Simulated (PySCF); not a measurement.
Steps of a relaxation of Tb(CN)3

Tb(CN)3 (singlet in the valence; each metal's 4f electrons, 8 of them, lie in its core potential, out of spins and levels). PySCF 2.14.0, RKS PBE, Tb lcecp-1-SVP with ECP54, C def2-SVP, N def2-SVP; non-relativistic Hamiltonian with scalar-relativistic core potentials where named; density fitting; no spin-orbit coupling. Origin of the start: template. Columns: position (Å) and force (eV/Å). Energies are counted from the last step; some of the 5 steps are shown. Forces carry noise of the integration grid, about 0.01 to 0.03 eV/Å.

Run from Python with OMP_NUM_THREADS=2. Where DIIS fails, smearing, a level shift and second-order steps follow.
It took 28 s on 2 threads of Arm Neoverse V1, with other jobs on the host, from the converged density of the start.

```xyz
7
step 0  E = 0.154 eV
Tb    0.0000    0.0000    0.0000     0.01    0.00    0.00
C     2.4510    0.0000    0.0000    -2.09    0.00    0.00
N     3.6210    0.0000    0.0000     1.18    0.00    0.00
C    -1.2255    2.1226    0.0000     1.05   -1.82    0.00
N    -1.8105    3.1359    0.0000    -0.59    1.03    0.00
C    -1.2255   -2.1226    0.0000     1.05    1.82    0.00
N    -1.8105   -3.1359    0.0000    -0.59   -1.03    0.00
```

```xyz
7
step 1  E = 0.067 eV
Tb    0.0000    0.0000    0.0000     0.01    0.00    0.00
C     2.4066    0.0000    0.0000     0.85    0.00    0.00
N     3.6003    0.0000    0.0000    -1.37    0.00    0.00
C    -1.2033    2.0841    0.0000    -0.43    0.74    0.00
N    -1.8002    3.1180    0.0000     0.69   -1.19    0.00
C    -1.2033   -2.0842    0.0000    -0.43   -0.74    0.00
N    -1.8001   -3.1180    0.0000     0.69    1.19    0.00
```

```xyz
7
step 3  E = 0.000 eV
Tb    0.0000    0.0000    0.0000     0.01    0.00    0.00
C     2.3561    0.0000    0.0000     0.00    0.00    0.00
N     3.5366    0.0000    0.0000     0.02    0.00    0.00
C    -1.1780    2.0404    0.0000     0.00   -0.01    0.00
N    -1.7683    3.0628    0.0000    -0.01    0.01    0.00
C    -1.1780   -2.0404    0.0000     0.00    0.01    0.00
N    -1.7683   -3.0628    0.0000    -0.01   -0.01    0.00
```

Question: Where does the relaxation end?

Answer: It converges at step 4 in D3h:
```xyz
7
step 4  E = 0
Tb    0.0000    0.0000    0.0000
C     2.3572    0.0000    0.0000
N     3.5379    0.0000    0.0000
C    -1.1786    2.0414    0.0000
N    -1.7690    3.0639    0.0000
C    -1.1786   -2.0414    0.0000
N    -1.7690   -3.0640    0.0000
```

Question: How did the contacts change?

Answer: 
```tsv
contact	start (Å)	end (Å)
Tb1–C2 (CN)	2.451	2.357
Tb1–C4 (CN)	2.451	2.357
Tb1–C6 (CN)	2.451	2.357
```


A frequency check found unstable modes (1, the lowest at -32 cm⁻¹), so the relaxed geometry is a saddle point, or these are noise. An lcecp potential fixes the number of 4f electrons, so in runs with it no electron can move into or out of that shell.
